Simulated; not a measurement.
The numbers below are computed, except where a source is named.
Species: Lr LVIII. Configuration: [Kr] 4d10. Level of theory: Dirac Kohn-Sham, relativistic LDA (MacDonald-Vosko exchange, VWN5 correlation), spin-unpolarised, spherical densities, finite nucleus; Fermi nuclear charge, rms radius 5.95 fm (estimated from 0.836 A^(1/3) + 0.57 fm) (a radial shooting solver on a logarithmic mesh with Libxc functionals).

Normalised radial functions P(r) = r R(r) (large component), r in bohr:

| r | 3d5/2 |
|---|---|
| 0.001124 | 0.0001 |
| 0.001429 | 0.0003 |
| 0.001816 | 0.0005 |
| 0.00229 | 0.0010 |
| 0.002911 | 0.0020 |
| 0.003701 | 0.0039 |
| 0.004705 | 0.0076 |
| 0.005934 | 0.0142 |
| 0.007543 | 0.0271 |
| 0.009589 | 0.0509 |
| 0.01219 | 0.0940 |
| 0.01537 | 0.1664 |
| 0.01954 | 0.2923 |
| 0.02484 | 0.4959 |
| 0.03158 | 0.8057 |
| 0.03983 | 1.2236 |
| 0.05063 | 1.7649 |
| 0.06437 | 2.3429 |
| 0.08183 | 2.8064 |
| 0.1032 | 2.9627 |
| 0.1312 | 2.6879 |
| 0.1668 | 2.0101 |
| 0.212 | 1.1821 |
| 0.2674 | 0.5327 |
| 0.3399 | 0.1619 |
| 0.4321 | 0.0309 |
| 0.5493 | 0.0033 |
| 0.6927 | 0.0002 |
| 0.8806 | 0.0000 |

3d5/2: eigenvalue -7777.4 eV, 0 radial nodes, <r> = 0.121 bohr, 90 % of the charge inside 0.186 bohr.

Cost: the calculation behind this took 0.08 s of wall time on one thread (processor not recorded).
